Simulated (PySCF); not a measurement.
[Ta(H2CO)4]3+ at several levels of theory

Computed with PySCF 2.14.0 (density fitting, no spin-orbit coupling) at the geometry relaxed with B3LYP:

```xyz
17
[Ta(H2CO)4]3+ (singlet)
Ta    0.0000    0.0000    0.0000
O     1.1954    1.0964    1.1034
C     1.9333    1.7699    1.8729
H     1.9992    1.4969    2.9415
H     2.5031    2.6206    1.4570
O    -1.1954   -1.0964    1.1034
C    -1.9333   -1.7699    1.8729
H    -1.9992   -1.4969    2.9415
H    -2.5031   -2.6206    1.4570
O     1.1954   -1.0964   -1.1034
C     1.9333   -1.7699   -1.8729
H     2.5031   -2.6206   -1.4570
H     1.9992   -1.4969   -2.9415
O    -1.1954    1.0964   -1.1034
C    -1.9333    1.7699   -1.8729
H    -2.5031    2.6206   -1.4570
H    -1.9992    1.4969   -2.9415
```

```tsv
level	basis	state	HOMO (eV)	gap (eV)	charge on Ta1 (e)	dipole about the centre of mass (D)	largest force component (eV/Å)
B3LYP	Ta def2-SVP with ECP60, O def2-SVP, C def2-SVP, H def2-SVP	singlet	-18.04	2.15	1.53	0.00	0.03
PBE0	the same	singlet	-18.15	2.50	1.58	0.00	0.27
TPSS	the same	singlet	-17.59	1.09	1.52	0.00	0.66
CAM-B3LYP	the same	singlet	-18.96	4.56	1.50	0.00	0.53
B3LYP	Ta def2-TZVP with ECP60, O def2-TZVP, C def2-TZVP, H def2-TZVP	singlet	-17.97	2.06	1.63	0.00	0.41
```

Charges are Mulliken's, which hang on the basis. The relaxation used the grid (50, 194), these runs (75, 302) or, all-electron (x2c bases, spin-free X2C Hamiltonian), (99, 590).

Q: What does M06-L with Ta def2-SVP with ECP60, O def2-SVP, C def2-SVP, H def2-SVP give here?

A: state singlet, HOMO (eV) -17.64, gap (eV) 1.22, charge on Ta1 (e) 1.75, dipole about the centre of mass (D) 0.00, largest force component (eV/Å) 0.17. Time: 16 s on 4 threads of Intel(R) Xeon(R) 6975P-C (Granite Rapids) (shared host), from an already converged density.

In the first row's basis the gap widens with exact exchange: 1.1 to 1.2 eV for TPSS, M06-L (none); 2.1 to 2.5 eV for B3LYP, PBE0 (a fixed share); 4.6 eV for CAM-B3LYP (rising or full at long range).
